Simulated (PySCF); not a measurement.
PySCF input (TPSSh/def2-TZVPD):

```python
from pyscf import gto, scf, dft

mol = gto.M(
    atom='''
    Ge   -0.13787901   -0.70653447   -0.11847276
    O     1.70995650   -0.50860189   -0.37761207
    Cl   -0.66448713    1.62851734    0.29063880
    H    -0.04865765   -0.97579602    1.49866258
    H     2.07741535   -0.03108058    0.37250271
    ''',
    basis='def2-tzvpd',
    charge=-1,
    spin=0,
    verbose=4,
)

mf = dft.RKS(mol, xc='tpssh').density_fit(auxbasis='def2-universal-jkfit')
mf.grids.level = 3
mf.conv_tol = 1e-9
mf.max_cycle = 100
mf.max_memory = 1500
mf.kernel()
if not mf.converged:
    mf = mf.newton()
    mf.kernel(mf.make_rdm1())
mf.analyze()
```

Output:

```
PySCF version 2.14.0

[INPUT] verbose = 4
[INPUT] num. atoms = 5
[INPUT] num. electrons = 60
[INPUT] charge = -1
[INPUT] spin (= nelec alpha-beta = 2S) = 0
[INPUT] symmetry False subgroup None
[INPUT] Mole.unit = angstrom
[INPUT] Symbol           X                Y                Z      unit          X                Y                Z       unit  Magmom
[INPUT]  1 Ge    -0.137879010000  -0.706534470000  -0.118472760000 AA   -0.260553567226  -1.335156645865  -0.223881069621 Bohr   0.0
[INPUT]  2 O      1.709956500000  -0.508601890000  -0.377612070000 AA    3.231349469920  -0.961118278536  -0.713583393630 Bohr   0.0
[INPUT]  3 Cl    -0.664487130000   1.628517340000   0.290638800000 AA   -1.255698688998   3.077451761705   0.549227733172 Bohr   0.0
[INPUT]  4 H     -0.048657650000  -0.975796020000   1.498662580000 AA   -0.091949632365  -1.843987231241   2.832061829334 Bohr   0.0
[INPUT]  5 H      2.077415350000  -0.031080580000   0.372502710000 AA    3.925746058467  -0.058733783993   0.703928102558 Bohr   0.0

nuclear repulsion = 242.352539766508
number of shells = 58
number of NR pGTOs = 255
number of NR cGTOs = 158
basis = def2-tzvpd
ecp = {}

******** <class 'pyscf.df.df_jk.DFRKS'> ********
method = DFRKS
initial guess = minao
damping factor = 0
level_shift factor = 0
DIIS = <class 'pyscf.scf.diis.CDIIS'>
diis_start_cycle = 1
diis_space = 8
diis_damp = 0
SCF conv_tol = 1e-09
SCF conv_tol_grad = None
SCF max_cycles = 100
direct_scf = False
XC library pyscf.dft.libxc version 7.1.2
    S. Lehtola, C. Steigemann, M. J. T. Oliveira, and M. A. L. Marques,  SoftwareX 7, 1–5 (2018)
XC functionals = tpssh
    V. N. Staroverov, G. E. Scuseria, J. Tao, and J. P. Perdew,  J. Chem. Phys. 119, 12129 (2003)
radial grids:
    Treutler-Ahlrichs [JCP 102, 346 (1995); DOI:10.1063/1.469408] (M4) radial grids

becke partition: Becke, JCP 88, 2547 (1988); DOI:10.1063/1.454033
pruning grids: <function nwchem_prune>
grids dens level: 3
symmetrized grids: False
atomic radii adjust function: <function treutler_atomic_radii_adjust>
small_rho_cutoff = 0
Set gradient conv threshold to 3.16228e-05
Initial guess from minao.
tot grids = 73224
******** <class 'pyscf.df.df.DF'> ********
auxbasis = def2-universal-jkfit
init E= -2612.96621816411
  HOMO = -0.229224710858524  LUMO = -0.0592525674192704  gap/eV = 4.62518
cycle= 1 E= -2613.5702692434  delta_E= -0.604  |g|= 1.15  |ddm|= 1.69
  HOMO = 0.102471511684751  LUMO = 0.155896821526295  gap/eV = 1.45378
cycle= 2 E= -2612.3898645822  delta_E= 1.18  |g|= 2.56  |ddm|= 2.31
  HOMO = -0.0113238502081359  LUMO = 0.122411263362724  gap/eV = 3.63912
[...]
cycle= 11 E= -2613.77497878698  delta_E= -4.97e-10  |g|= 1.1e-05  |ddm|= 4.99e-05
  HOMO = -0.026586686056902  LUMO = 0.135967984134692  gap/eV = 4.42334
Extra cycle  E= -2613.77497878695  delta_E= 2.64e-11  |g|= 1.54e-05  |ddm|= 2.68e-05
converged SCF energy = -2613.77497878695
**** SCF Summaries ****
Total Energy =                       -2613.774978786953852
Nuclear Repulsion Energy =             242.352539766508443
One-electron Energy =                -4131.577275060866668
Two-electron Energy =                 1275.449756507404345
Two-electron Coulomb Energy =         1392.268027700534276
DFT Exchange-Correlation Energy =     -116.818271193130045
HOMO-LUMO gap [eV] =                     4.423337879937256
**** MO energy ****
MO #1   energy= -398.270187159254  occ= 2
MO #2   energy= -101.143993544453  occ= 2
MO #3   energy= -49.3815232190619  occ= 2
MO #4   energy= -43.8748756974936  occ= 2
MO #5   energy= -43.8735198701624  occ= 2
MO #6   energy= -43.8721550260206  occ= 2
MO #7   energy= -18.8583859821692  occ= 2
MO #8   energy= -9.14554435780485  occ= 2
MO #9   energy= -6.88983419890228  occ= 2
MO #10  energy= -6.88640469936829  occ= 2
MO #11  energy= -6.88593034724522  occ= 2
MO #12  energy= -5.94940671325926  occ= 2
MO #13  energy= -4.11881243363257  occ= 2
MO #14  energy= -4.11518882239722  occ= 2
MO #15  energy= -4.11038246114881  occ= 2
MO #16  energy= -0.954070377009953 occ= 2
MO #17  energy= -0.951504025108037 occ= 2
MO #18  energy= -0.94744485164766  occ= 2
MO #19  energy= -0.946658909905219 occ= 2
MO #20  energy= -0.94393749369547  occ= 2
MO #21  energy= -0.759822632889204 occ= 2
MO #22  energy= -0.558706304074548 occ= 2
MO #23  energy= -0.310044210317969 occ= 2
MO #24  energy= -0.239300401151681 occ= 2
MO #25  energy= -0.143216207613162 occ= 2
MO #26  energy= -0.133548456445586 occ= 2
MO #27  energy= -0.102389706998418 occ= 2
MO #28  energy= -0.0906591281918492 occ= 2
MO #29  energy= -0.0880706906995333 occ= 2
MO #30  energy= -0.026586686056902 occ= 2
MO #31  energy= 0.135967984134692  occ= 0
MO #32  energy= 0.137691467507281  occ= 0
MO #33  energy= 0.156013376070164  occ= 0
MO #34  energy= 0.174130285581821  occ= 0
MO #35  energy= 0.178369105765442  occ= 0
MO #36  energy= 0.186160773992176  occ= 0
MO #37  energy= 0.196711346837933  occ= 0
MO #38  energy= 0.204775921181046  occ= 0
MO #39  energy= 0.222368520140902  occ= 0
MO #40  energy= 0.237241704018761  occ= 0
MO #41  energy= 0.265671082494065  occ= 0
MO #42  energy= 0.271024776627008  occ= 0
MO #43  energy= 0.276062266828069  occ= 0
MO #44  energy= 0.297687347837733  occ= 0
MO #45  energy= 0.311958653342446  occ= 0
MO #46  energy= 0.319068326818304  occ= 0
MO #47  energy= 0.320942073080072  occ= 0
MO #48  energy= 0.331100938518599  occ= 0
MO #49  energy= 0.35411052683086   occ= 0
MO #50  energy= 0.367791440257974  occ= 0
MO #51  energy= 0.383713811640863  occ= 0
MO #52  energy= 0.387141716328537  occ= 0
MO #53  energy= 0.406303546919682  occ= 0
MO #54  energy= 0.414246788167638  occ= 0
MO #55  energy= 0.417097301497007  occ= 0
MO #56  energy= 0.442004324500484  occ= 0
MO #57  energy= 0.45445608278915   occ= 0
MO #58  energy= 0.455988558482286  occ= 0
MO #59  energy= 0.474796805706299  occ= 0
MO #60  energy= 0.523156738019101  occ= 0
MO #61  energy= 0.532483811407426  occ= 0
MO #62  energy= 0.549375485100767  occ= 0
MO #63  energy= 0.581234909812773  occ= 0
MO #64  energy= 0.590415009694647  occ= 0
MO #65  energy= 0.605324718781475  occ= 0
MO #66  energy= 0.626605750194505  occ= 0
MO #67  energy= 0.637756065130342  occ= 0
MO #68  energy= 0.658915664097251  occ= 0
MO #69  energy= 0.693401962604778  occ= 0
MO #70  energy= 0.716404889201937  occ= 0
MO #71  energy= 0.724394518101252  occ= 0
MO #72  energy= 0.739016801813769  occ= 0
MO #73  energy= 0.755864400320486  occ= 0
MO #74  energy= 0.777615470862323  occ= 0
MO #75  energy= 0.787459513271341  occ= 0
MO #76  energy= 0.800900901006401  occ= 0
MO #77  energy= 0.807625982558737  occ= 0
MO #78  energy= 0.825910640578123  occ= 0
MO #79  energy= 0.830594610169497  occ= 0
MO #80  energy= 0.845062040186417  occ= 0
MO #81  energy= 0.893515715527424  occ= 0
MO #82  energy= 0.898685385573929  occ= 0
MO #83  energy= 0.924996779804989  occ= 0
MO #84  energy= 0.9867828040931    occ= 0
MO #85  energy= 0.99696777101912   occ= 0
MO #86  energy= 1.07825738961434   occ= 0
MO #87  energy= 1.19483852576958   occ= 0
MO #88  energy= 1.20595141206896   occ= 0
MO #89  energy= 1.23702243258662   occ= 0
MO #90  energy= 1.24717435158312   occ= 0
MO #91  energy= 1.2659480619068    occ= 0
MO #92  energy= 1.31655005128789   occ= 0
MO #93  energy= 1.32674330585011   occ= 0
MO #94  energy= 1.33126436871683   occ= 0
MO #95  energy= 1.35274656065      occ= 0
MO #96  energy= 1.40389260587038   occ= 0
MO #97  energy= 1.4306333686038    occ= 0
MO #98  energy= 1.50552675477005   occ= 0
MO #99  energy= 1.54277424001751   occ= 0
MO #100 energy= 1.62244650170607   occ= 0
MO #101 energy= 1.77886209070461   occ= 0
MO #102 energy= 1.87227601943212   occ= 0
MO #103 energy= 1.96411764369898   occ= 0
MO #104 energy= 2.02240603420574   occ= 0
MO #105 energy= 2.03348883680979   occ= 0
MO #106 energy= 2.11398413695059   occ= 0
MO #107 energy= 2.14872507016867   occ= 0
[...]
```

It need not be the lowest isomer of its formula. Whether it binds its extra electron was not tested at this geometry.
